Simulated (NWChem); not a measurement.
|  | SMILES | formula | geometry optimised at |
|---|---|---|---|
| A | [S]([BeH])C | CH4BeS | PBE0/def2-SVP |
| B | [I][HfH3] | HfH3I | PBE0/def2-SVP |
| C | [TiH3][I] | TiH3I | PBE0/def2-SVP |
| D | C[S][CdH] | CH4CdS | PBE0/def2-SVP |

Task: Rank by static isotropic polarisability, lowest first, as NWChem gives it at PBE0/def2-SVPD; def2 core potentials past Kr. Flexible species stand in one conformer each, which need not be the lowest.

Result: A (51.8 bohr³), D (69.0 bohr³), C (80.3 bohr³), B (83.2 bohr³)
